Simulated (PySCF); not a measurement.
Harmonic spectrum computed at BP86 in the def2-TZVP basis family (core potentials from Rb on, PySCF, no spin–orbit coupling):

```json
{"symmetry": "a1", "ω (cm⁻¹)": "276", "IR (km/mol)": "18.9"}
{"symmetry": "a1", "ω (cm⁻¹)": "818", "IR (km/mol)": "7.6"}
{"symmetry": "b2", "ω (cm⁻¹)": "830", "IR (km/mol)": "76.6"}
```

**Question.** Which molecule gave it? In each, all ligands are bound to the one heavy central atom.
A. MoO₂ (triplet)
B. TeO₂ (singlet)
C. ThO₂ (singlet)
D. SiO₂ (singlet)

**Answer.** B. It has C2v symmetry with Te–O 1.817 Å (×2).

Time and hardware: 4 timed runs behind this (inputs of 3 atoms) needed 8.1 to 42 s of wall time each, on 4 threads (processor not recorded).
